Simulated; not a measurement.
Reactions of CH5FSiZn (`C[SiH](F)[ZnH]`).

Gas-phase electronic energies from the program, PBE0-D4/def2-TZVP geometries. CCSD(T)/CBS is the MP2 limit (def2-TZVPP, def2-QZVPP) plus CCSD(T) − MP2 in def2-TZVPP, frozen cores. This one scheme is used for every species. Scalar relativity is left out up to krypton. One conformer a species, not always the lowest.

(1) Order these by ΔE at CCSD(T)/CBS, lowest first. (Estimate.)
A. `C[SiH](F)[ZnH]` + `CBCO` → `C[SiH](F)CO` + `C[BH][ZnH]`
B. `C[SiH](F)[ZnH]` + `COC` → `CO[CH2][ZnH]` + `C[SiH2]F`
C. `C[SiH](F)[ZnH]` + `C=C(C)F` → `C/C(F)=[CH]\[ZnH]` + `C[SiH2]F`
D. `C[SiH](F)[ZnH]` + `COC` → `CO[SiH](C)F` + `[CH3][ZnH]`
E. `C[SiH](F)[ZnH]` + CH₃NH₂ → `C[NH][ZnH]` + `C[SiH2]F`
F. `C[SiH](F)[ZnH]` + `BC[SiH3]` → `B[CH]([SiH3])[ZnH]` + `C[SiH2]F`
G. `C[SiH](F)[ZnH]` + `FCC1CO1` → `[ZnH][CH2]C1CO1` + `C[SiH](F)F`
H. `C[SiH](F)[ZnH]` + `C[SiH2]O` → `C[SiH2][O][ZnH]` + `C[SiH2]F`

Largest T1 diagnostic: 0.015, for `C[NH][ZnH]`.

## Answers

(1) G (-240.5 kJ/mol), D (-186.3 kJ/mol), H (-78.6 kJ/mol), F (-33.6 kJ/mol), E (-13.5 kJ/mol), C (+1.5 kJ/mol), B (+33.4 kJ/mol), A (+47.6 kJ/mol).

Wall times of runs on species here: PBE0-D4/def2-TZVP vibrational analysis (15 runs), 20 s to 4.1 min each. They ran on 2 to 4 threads of various AMD EPYC, Arm Neoverse and Intel Xeon processors (where recorded), plus one NVIDIA H100 GPU for one of the runs. Some shared hosts and GPUs; development build.
